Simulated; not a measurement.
Basis-set extrapolation for C$_{3}$H$_{2}$F$_{4}$, SMILES `F/C=C/C(F)(F)F` (PBE0-D4/def2-TZVP geometry, frozen core). Multiplicity 1, RHF reference.

|  | cc-pV(T+d)Z | cc-pV(Q+d)Z |
| --- | --- | --- |
| HF | -512.702595 | -512.742370 |
| MP2 correlation | -1.464504 | -1.589456 |
| CCSD(T) correlation | -1.530689 | not run |

Energies in hartree. Use E(X) = E(∞) + A·exp(−5.46·√X) for Hartree–Fock and E(X) = E(∞) + B·X^(−3.05) for correlation, with X = 3 and 4, and add CCSD(T) minus MP2 of the smaller set to the MP2 limit.

Question: What is the CCSD(T) energy at the basis-set limit?

Answer: HF limit: -512.742370 + (-0.039775) × 0.30130 = -512.75435. MP2 limit: -1.589456 + (-0.124952) × 0.71189 = -1.67841. Higher-order term: -1.530689 − (-1.464504) = -0.06618. Total: -514.49894 hartree, 697.5 kJ/mol below CCSD(T)/cc-pV(T+d)Z.

Wall times of runs on this molecule (9 atoms): MP2/cc-pV(Q+d)Z single point, 4.6 s; PBE0-D4/def2-TZVP vibrational analysis, 76 s. They ran on one NVIDIA H100 GPU, with 2 threads (processor not recorded). Some GPUs were shared with other jobs. The program was a development build.
